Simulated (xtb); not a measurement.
C3H3ClF4, SMILES F[C@H](CCl)C(F)(F)F. All values are semi-empirical tight-binding results from xtb (GFN2-xTB unless named), good for trends rather than for accurate numbers. Geometry optimised at GFN2-xTB. The structure was generated by enumeration; whether it is a known compound was not checked. Other conformers were not sampled.

Optimised geometry:

Bond lengths (Å): F1–C2 1.366, C2–C3 1.524, C2–C5 1.542, C2–H9 1.101, C3–Cl4 1.787, C3–H10 1.089, C3–H11 1.090, C5–F6 1.341, C5–F7 1.325, C5–F8 1.339. Angles (°): F1–C2–C3 110.9, F1–C2–C5 108.2, F1–C2–H9 106.9, C3–C2–C5 113.6, C3–C2–H9 109.9, C5–C2–H9 107.1, C2–C3–Cl4 112.0, C2–C3–H10 109.9, C2–C3–H11 108.9, Cl4–C3–H10 107.9, Cl4–C3–H11 107.4, H10–C3–H11 110.7, C2–C5–F6 110.2, C2–C5–F7 114.1, C2–C5–F8 110.7, F6–C5–F7 107.8, F6–C5–F8 106.5, F7–C5–F8 107.2.

* **orbital gap**: 6.72 eV
* **dipole moment**: 3.64 D
* **zero-point energy**: 38.0 kcal/mol
* **G − E(el) at 298.15 K (modified RRHO)**: 16.7 kcal/mol
* **static polarisability (D4 model)**: 57.0 bohr³
* **solvation energy, GFN2-xTB/ALPB(water)**: -4.3 kcal/mol
* **solvation energy, GFN2-xTB/ALPB(methanol)**: -5.5 kcal/mol

Computed atomic charges and the Wiberg bond orders between heavy atoms:
charges (e) F1 -0.21, C2 0.13, C3 0.00, Cl4 -0.15, C5 0.49, F6 -0.20, F7 -0.17, F8 -0.19, H9 0.09, H10 0.10, H11 0.11. Bond orders F1–C2 0.96, C2–C3 1.00, C3–Cl4 0.98, C2–C5 0.93, C5–F6 0.95, C5–F7 0.98, C5–F8 0.96.
